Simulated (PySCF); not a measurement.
Excitations are Tamm–Dancoff values on a coarser integration grid. The basis has no diffuse functions, so Rydberg states are missing or too high.

**CH4BNO (charge 0, multiplicity 1)**

Calculation: M06-2X/def2-TZVP in PySCF. In this run the bonds changed from the drawn structure BC(N)=O.

The HOMO is -9.50 eV and the dipole moment is 4.64 D. The LUMO is 1.03 eV, the HOMO–LUMO gap is 10.53 eV and the S1 excitation (TDA) comes out as 5.89 eV. The S1 oscillator strength is 0.009. The T1 excitation (TDA) is 5.12 eV, the S1–T1 gap (TDA) comes out as 0.77 eV and the vertical ionisation energy (Delta-SCF) comes out as 10.72 eV. The total energy is -5315.01 eV and the cost is about 6 core-minutes (a rough figure).

```xyz
8

B      1.3547    -0.1527    -0.0523
C     -0.1710     0.0228     0.0650
N     -1.4456     0.2046    -0.1897
O      0.3238    -0.1505     1.2126
H      2.0262     0.8267    -0.1236
H      1.7740    -1.2319    -0.3258
H     -1.7619     0.3358    -1.1338
H     -2.1199     0.2132     0.5630
```
Charge 0, spin multiplicity 1.
